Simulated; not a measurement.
Relaxation of MgHCl (start shape: bent 150). Method: frozen-core CCSD(T)/def2-TZVP, restricted.

Input:
```yaml
crystal:
  periodic: [false, false, false]
  atoms:
    - { symbol: Mg, position_ang: [0.2273, 0.0, -0.356] }
    - { symbol: H, position_ang: [1.8792, 0.0, 0.0866] }
    - { symbol: Cl, position_ang: [-2.1065, 0.0, 0.2694] }
basis:
  gaussian: { orbitals: def2-TZVP }
correlation:
  method: ccsd_t
scf:
  omitted_lower_state_checks: [cluster_reference, increment]
magnetization:
  spin_polarized: false
relax:
  f_tol: 0.004
  max_steps: 150
  escape_saddle: false
```

Output:

```
[...]
cycle   4  -11.28563601 eV  change    4.7e-3 eV  update   2.7e-3  0.25 s
cycle   5  -11.28549442 eV  change    1.4e-4 eV  update   7.6e-4  0.25 s
cycle   6  -11.28561982 eV  change   -1.3e-4 eV  update   2.2e-4  0.25 s
cycle   7  -11.28560068 eV  change    1.9e-5 eV  update   6.4e-5  0.24 s
cycle   8  -11.28559937 eV  change    1.3e-6 eV  update   2.0e-5  0.21 s
cycle   9  -11.28559914 eV  change    2.3e-7 eV  update   7.0e-6  0.20 s
perturbative tasks: 0 of 1200
perturbative tasks: 60 of 1200
perturbative tasks: 120 of 1200
perturbative tasks: 180 of 1200
perturbative tasks: 240 of 1200
perturbative tasks: 300 of 1200
perturbative tasks: 360 of 1200
perturbative tasks: 420 of 1200
perturbative tasks: 480 of 1200
perturbative tasks: 540 of 1200
perturbative tasks: 600 of 1200
perturbative tasks: 660 of 1200
perturbative tasks: 720 of 1200
perturbative tasks: 780 of 1200
perturbative tasks: 840 of 1200
perturbative tasks: 900 of 1200
perturbative tasks: 960 of 1200
perturbative tasks: 1020 of 1200
perturbative tasks: 1080 of 1200
perturbative tasks: 1140 of 1200
perturbative correction -0.27807570 eV, -0.0102190936 hartree
the calculation of the forces begins
relax step   3: F+E_penalty+E_count = -17964.75293165 eV  Δ(F+E_penalty+E_count) = -3.278e-2 eV  max|allowed force component| = 9.686e-2 eV/Å  Δτ_max = 0.0969 Å  (36 SCF iters, accepted)
these checks for a lower state are left out or cut short: starts, cluster_reference, orbital_swaps, neighbouring_geometries, increment
integrals: 0.05 GiB planned
592 factors; integrals over basis functions are off by at most 5.5e-4 eV
mean field: 0.12 GiB planned
mean field -17953.19385264 eV, -659.7677049727 hartree, gradient 1.1e-6 eV, S^2 0.000000; 0 other end points of the search recorded, 0 dependent functions left out
6 core orbitals not correlated
reference -17953.19385264 eV, -659.7677049727 hartree; 9, 9 occupied and 60, 60 virtual orbitals, 592 factors
densities: 0.22 GiB planned
second order -10.48268890 eV of doubles, -0.00000000 eV of singles
coupled cluster: 0.17 GiB planned
cycle   1  -11.06983572 eV  change   -5.9e-1 eV  update   5.2e-2  0.29 s
cycle   2  -11.27340658 eV  change   -2.0e-1 eV  update   1.7e-2  0.26 s
cycle   3  -11.29068726 eV  change   -1.7e-2 eV  update   6.9e-3  0.29 s
cycle   4  -11.28600984 eV  change    4.7e-3 eV  update   2.6e-3  0.29 s
cycle   5  -11.28586276 eV  change    1.5e-4 eV  update   7.5e-4  0.28 s
cycle   6  -11.28598379 eV  change   -1.2e-4 eV  update   2.1e-4  0.27 s
cycle   7  -11.28596491 eV  change    1.9e-5 eV  update   6.1e-5  0.29 s
cycle   8  -11.28596360 eV  change    1.3e-6 eV  update   1.9e-5  0.28 s
cycle   9  -11.28596334 eV  change    2.6e-7 eV  update   6.3e-6  0.27 s
perturbative tasks: 0 of 1200
perturbative tasks: 60 of 1200
perturbative tasks: 120 of 1200
perturbative tasks: 180 of 1200
perturbative tasks: 240 of 1200
perturbative tasks: 300 of 1200
perturbative tasks: 360 of 1200
perturbative tasks: 420 of 1200
perturbative tasks: 480 of 1200
perturbative tasks: 540 of 1200
perturbative tasks: 600 of 1200
perturbative tasks: 660 of 1200
perturbative tasks: 720 of 1200
perturbative tasks: 780 of 1200
perturbative tasks: 840 of 1200
perturbative tasks: 900 of 1200
perturbative tasks: 960 of 1200
perturbative tasks: 1020 of 1200
perturbative tasks: 1080 of 1200
perturbative tasks: 1140 of 1200
perturbative correction -0.27799838 eV, -0.0102162519 hartree
the calculation of the forces begins
relax step   4: F+E_penalty+E_count = -17964.75781435 eV  Δ(F+E_penalty+E_count) = -4.883e-3 eV  max|allowed force component| = 5.379e-2 eV/Å  Δτ_max = 0.0606 Å  (35 SCF iters, accepted)
these checks for a lower state are left out or cut short: starts, cluster_reference, orbital_swaps, neighbouring_geometries, increment
integrals: 0.05 GiB planned
592 factors; integrals over basis functions are off by at most 5.5e-4 eV
mean field: 0.12 GiB planned
mean field -17953.19425372 eV, -659.7677197119 hartree, gradient 1.4e-6 eV, S^2 0.000000; 0 other end points of the search recorded, 0 dependent functions left out
6 core orbitals not correlated
reference -17953.19425372 eV, -659.7677197119 hartree; 9, 9 occupied and 60, 60 virtual orbitals, 592 factors
densities: 0.22 GiB planned
second order -10.48219592 eV of doubles, -0.00000000 eV of singles
coupled cluster: 0.17 GiB planned
cycle   1  -11.06936203 eV  change   -5.9e-1 eV  update   5.2e-2  0.25 s
cycle   2  -11.27309905 eV  change   -2.0e-1 eV  update   1.7e-2  0.18 s
cycle   3  -11.29039711 eV  change   -1.7e-2 eV  update   6.9e-3  0.18 s
cycle   4  -11.28570622 eV  change    4.7e-3 eV  update   2.6e-3  0.18 s
cycle   5  -11.28556173 eV  change    1.4e-4 eV  update   7.5e-4  0.17 s
cycle   6  -11.28568330 eV  change   -1.2e-4 eV  update   2.1e-4  0.17 s
cycle   7  -11.28566452 eV  change    1.9e-5 eV  update   6.1e-5  0.17 s
cycle   8  -11.28566282 eV  change    1.7e-6 eV  update   1.9e-5  0.19 s
cycle   9  -11.28566256 eV  change    2.6e-7 eV  update   6.3e-6  0.19 s
perturbative tasks: 0 of 1200
perturbative tasks: 60 of 1200
perturbative tasks: 120 of 1200
perturbative tasks: 180 of 1200
perturbative tasks: 240 of 1200
perturbative tasks: 300 of 1200
perturbative tasks: 360 of 1200
perturbative tasks: 420 of 1200
perturbative tasks: 480 of 1200
perturbative tasks: 540 of 1200
perturbative tasks: 600 of 1200
perturbative tasks: 660 of 1200
perturbative tasks: 720 of 1200
perturbative tasks: 780 of 1200
perturbative tasks: 840 of 1200
perturbative tasks: 900 of 1200
perturbative tasks: 960 of 1200
perturbative tasks: 1020 of 1200
perturbative tasks: 1080 of 1200
perturbative tasks: 1140 of 1200
perturbative correction -0.27802128 eV, -0.0102170934 hartree
the calculation of the forces begins
relax step   5: F+E_penalty+E_count = -17964.75793755 eV  Δ(F+E_penalty+E_count) = -1.232e-4 eV  max|allowed force component| = 3.307e-3 eV/Å  Δτ_max = 0.0044 Å  (29 SCF iters, accepted)
these checks for a lower state are left out or cut short: cluster_reference, increment
integrals: 0.05 GiB planned
592 factors; integrals over basis functions are off by at most 5.5e-4 eV
mean field: 0.12 GiB planned
mean field evaluation 64: about -17953.1943 eV, gradient 2.8e-6 eV
mean field -17953.19425372 eV, -659.7677197119 hartree, gradient 1.4e-6 eV, S^2 0.000000; 1 other end points of the search recorded, 0 dependent functions left out
6 core orbitals not correlated
reference -17953.19425372 eV, -659.7677197119 hartree; 9, 9 occupied and 60, 60 virtual orbitals, 592 factors
densities: 0.22 GiB planned
second order -10.48219592 eV of doubles, -0.00000000 eV of singles
coupled cluster: 0.17 GiB planned
cycle   1  -11.06936203 eV  change   -5.9e-1 eV  update   5.2e-2  0.20 s
cycle   2  -11.27309905 eV  change   -2.0e-1 eV  update   1.7e-2  0.17 s
cycle   3  -11.29039711 eV  change   -1.7e-2 eV  update   6.9e-3  0.16 s
cycle   4  -11.28570622 eV  change    4.7e-3 eV  update   2.6e-3  0.16 s
cycle   5  -11.28556173 eV  change    1.4e-4 eV  update   7.5e-4  0.15 s
cycle   6  -11.28568330 eV  change   -1.2e-4 eV  update   2.1e-4  0.14 s
cycle   7  -11.28566452 eV  change    1.9e-5 eV  update   6.1e-5  0.13 s
cycle   8  -11.28566282 eV  change    1.7e-6 eV  update   1.9e-5  0.15 s
cycle   9  -11.28566255 eV  change    2.7e-7 eV  update   6.3e-6  0.15 s
perturbative tasks: 0 of 1200
perturbative tasks: 60 of 1200
perturbative tasks: 120 of 1200
perturbative tasks: 180 of 1200
perturbative tasks: 240 of 1200
perturbative tasks: 300 of 1200
perturbative tasks: 360 of 1200
perturbative tasks: 420 of 1200
perturbative tasks: 480 of 1200
perturbative tasks: 540 of 1200
perturbative tasks: 600 of 1200
perturbative tasks: 660 of 1200
perturbative tasks: 720 of 1200
perturbative tasks: 780 of 1200
perturbative tasks: 840 of 1200
perturbative tasks: 900 of 1200
perturbative tasks: 960 of 1200
perturbative tasks: 1020 of 1200
perturbative tasks: 1080 of 1200
perturbative tasks: 1140 of 1200
perturbative correction -0.27802127 eV, -0.0102170934 hartree
the calculation of the forces begins
Total energy: -17964.75793754 eV, -660.1926772545 hartree
Atom 0 at     0.170531     0.000000    -0.009743 Å, force     0.001472     0.000000     0.000214 eV/Å
Atom 1 at     1.849415    -0.000000    -0.103472 Å, force     0.001834     0.000000    -0.000271 eV/Å
Atom 2 at    -2.019946    -0.000000     0.113215 Å, force    -0.003307    -0.000000     0.000057 eV/Å
Dipole moment:     0.341532    -0.000000    -0.019419 e Å
Checks for a lower state left out: cluster_reference, increment
```

Vibrations at the relaxed geometry, end of the output:

```
perturbative tasks: 240 of 1200
perturbative tasks: 300 of 1200
perturbative tasks: 360 of 1200
perturbative tasks: 420 of 1200
perturbative tasks: 480 of 1200
perturbative tasks: 540 of 1200
perturbative tasks: 600 of 1200
perturbative tasks: 660 of 1200
perturbative tasks: 720 of 1200
perturbative tasks: 780 of 1200
perturbative tasks: 840 of 1200
perturbative tasks: 900 of 1200
perturbative tasks: 960 of 1200
perturbative tasks: 1020 of 1200
perturbative tasks: 1080 of 1200
perturbative tasks: 1140 of 1200
perturbative correction -0.27802009 eV, -0.0102170499 hartree
the calculation of the forces begins
Total energy: -17964.75793856 eV, -660.1926772918 hartree
Atom 0 at     0.170531     0.000000    -0.009743 Å, force     0.001471     0.000000     0.000214 eV/Å
Atom 1 at     1.849414     0.000000    -0.103472 Å, force     0.001835    -0.000000    -0.000271 eV/Å
Atom 2 at    -2.019946     0.000000     0.113215 Å, force    -0.003305     0.000000     0.000057 eV/Å
Dipole moment:     0.341532    -0.000000    -0.019419 e Å
Vibrations: 318.12 318.12 477.75 1671.07 cm⁻¹, zero-point energy 0.172651 eV
Checks for a lower state left out: cluster_reference, increment
```

Outcome: the intended bonds are there, in a shape that is linear; minimum. Frozen core orbitals: 6, fewer than the noble-gas cores hold. Bonds are judged by distance (1.2 times the sum of covalent radii, 1.32 for bridging hydrogen, 1.5 where pieces are held stiffly; atoms across a flat four-ring of two O, N, S or halogen bridges, and doubly bridged s-block atoms, are not joined).
